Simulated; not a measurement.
Start from `C=C[CH2][Ga]([F])[F]` and change one atom or group to get `[F][Ga]([F])[CH2][SeH]`.

PBE0-D4/def2-TZVP geometries, multiplicity 1. Each molecule was computed in one conformer, which needn't be the lowest.

Scalar relativity is left out up to krypton. Spin–orbit coupling is left out; it splits and shifts lone-pair levels of the heavy atoms by tenths of an eV.

```json
{"property": "ideal-gas entropy at 298 K and 1 bar (rigid rotor, harmonic PBE0-D4/def2-TZVP) / J/(mol·K)", "`C=C[CH2][Ga]([F])[F]`": "385"}
{"property": "HOMO–LUMO gap (PBE0/def2-TZVPP) / eV", "`C=C[CH2][Ga]([F])[F]`": "7.17"}
{"property": "HOMO energy (B3LYP/def2-TZVPP) / eV", "`C=C[CH2][Ga]([F])[F]`": "-7.78"}
{"property": "HOMO energy (ωB97M-V/def2-TZVPP) / eV", "`C=C[CH2][Ga]([F])[F]`": "-10.26"}
{"property": "HOMO energy (PBE0/def2-TZVPP) / eV", "`C=C[CH2][Ga]([F])[F]`": "-8.00"}
{"property": "LUMO energy (PBE0/def2-TZVPP) / eV", "`C=C[CH2][Ga]([F])[F]`": "-0.83"}
```

What does the change do to each property? (Estimate.)

The calculation gave: 
| property | `[F][Ga]([F])[CH2][SeH]` | shift |
| --- | --- | --- |
| ideal-gas entropy at 298 K and 1 bar (rigid rotor, harmonic PBE0-D4/def2-TZVP) / J/(mol·K) | 384 | -1 |
| HOMO–LUMO gap (PBE0/def2-TZVPP) / eV | 5.80 | -1.37 |
| HOMO energy (B3LYP/def2-TZVPP) / eV | -6.98 | 0.80 |
| HOMO energy (ωB97M-V/def2-TZVPP) / eV | -9.34 | 0.92 |
| HOMO energy (PBE0/def2-TZVPP) / eV | -7.20 | 0.80 |
| LUMO energy (PBE0/def2-TZVPP) / eV | -1.39 | -0.56 |

With PBE0 the HOMO rises by 0.80 eV and the LUMO falls by 0.56 eV, so the gap narrows by about 1.36 eV. PBE moves the HOMO by 0.81 eV and ωB97M-V by 0.92 eV. The zero-point energy changes by -91.7 kJ/mol with -9 modes. Modes under 60 cm⁻¹, often nearly free rotors, make the harmonic entropy too high.

Positive LUMOs are unbound, so they and the gaps depend on the basis.

B3LYP here is the variant with VWN-RPA as its local correlation; programs differ in this.

Wall times of runs on species here (8 to 11 atoms): PBE0-D4/def2-TZVPP single point (2 runs), 3.7 to 4.6 s each; B97M-V/def2-TZVPP single point (2 runs), 11 s each; wB97M-V/def2-TZVPP single point (2 runs), 14 to 16 s each; PBE0-D4/def2-TZVP relaxation (2 runs), 1.8 to 3.1 min each; PBE0-D4/def2-TZVP vibrational analysis (2 runs), 3.2 to 3.4 min each. They ran on 4 threads of Arm Neoverse V2. The hosts were shared, so the times are rough. The program was a development build.
